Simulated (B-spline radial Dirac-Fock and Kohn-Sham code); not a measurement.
# X-ray emission lines of Es⁵⁸⁺

System: the Es⁵⁸⁺ ion, configuration [Kr] 4d5.

Method: Dirac-Fock ΔSCF + Breit + QED. Computed with a radial atomic solver. A line energy is the difference of two single-hole energies; the list is a selection of electric-dipole transitions between resolved j subshells. Correlation and solid-state effects are left out.

```
 line  energy (eV)  wavelength (Å)
 Kβ2'     137630.8        0.090085
Kβ2''     137192.1        0.090373
  Kβ1     133267.8        0.093034
  Kβ3     131932.4        0.093976
  Kα1     118022.1         0.10505
  Kα2     112535.3         0.11017
  Lγ3      26019.1         0.47651
  Lγ2      25580.4         0.48468
  Lγ5      24463.2         0.50682
  Lβ3      21656.1         0.57251
  Lβ1      21351.0         0.58070
  Lβ4      20320.7         0.61014
```
